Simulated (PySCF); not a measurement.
Gas-phase reaction: C2HF5 ⇌ C2HF3 + 2 F

Energies from PySCF (xtb for GFN2), thermal terms from the rigid-rotor harmonic-oscillator model, ideal gas at 1 bar. † marks an energy on the PBE0/def2-TZVP geometry and frequencies; other levels use their own. MP2 freezes the core. Open shells (unrestricted): F (multiplicity 2); the rest are closed-shell singlets. GFN2 has no spin-polarisation term. Spin-orbit splitting is ignored; it lowers the true energy and changes the entropy of F. B3LYP is the form with VWN-RPA correlation. MP2 isn't extrapolated to the basis-set limit.

```json
[
 {"level": "B3LYP/def2-TZVP†", "ΔH°(298 K), kJ": "742"},
 {"level": "GFN2-xTB", "ΔH°(298 K), kJ": "___"},
 {"level": "HF/def2-TZVP†", "ΔH°(298 K), kJ": "___"},
 {"level": "MP2/def2-SVP†", "ΔH°(298 K), kJ": "795"},
 {"level": "PBE0/def2-TZVP", "ΔH°(298 K), kJ": "___"},
 {"level": "LDA/def2-TZVP†", "ΔH°(298 K), kJ": "972"}
]
```

Q: Complete the blanks.

A: 
- GFN2-xTB, ΔH°(298 K), kJ: 674
- HF/def2-TZVP†, ΔH°(298 K), kJ: 527
- PBE0/def2-TZVP, ΔH°(298 K), kJ: 764
